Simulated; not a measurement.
Species: Pd phthalocyanine, charge 0, multiplicity 1, gas phase. Level: B3LYP-D3(BJ)/def2-SVP // PBE-D3(BJ)/def2-SVP. B3LYP has the VWN-RPA correlation part, as in Gaussian. The multiplicity was assumed; other spin states weren't computed. def2 core potentials replace the inner electrons of Pd. The geometry has D4h symmetry (within 0.05 Å) and had no frequency check at the DFT level, so a distortion to lower symmetry isn't ruled out. 1 Ha = 27.2114 eV.

```tsv
state (all at the geometry of the parent)	total energy (Ha)
parent, N electrons	-1794.13806
N − 1 electrons	-1793.90526
N + 1 electrons	-1794.20823
```

Task: Work out the vertical ionisation energy, the vertical electron affinity, and from them the chemical potential μ = −(IE + EA)/2, the hardness η = IE − EA and the electrophilicity μ²/(2η).

Result: IE = E(N − 1) − E(N) = 0.23280 Ha = 6.33 eV. EA = E(N) − E(N + 1) = 0.07017 Ha = 1.91 eV. Both are measured against an electron at rest far away. Fundamental gap IE − EA = 4.42 eV. The basis has no diffuse functions, which puts the anion too high, so the affinity is too small and the gap too large. μ = −(6.33 + 1.91)/2 = -4.12 eV. η = 4.42 eV. μ²/(2η) = 1.92 eV.
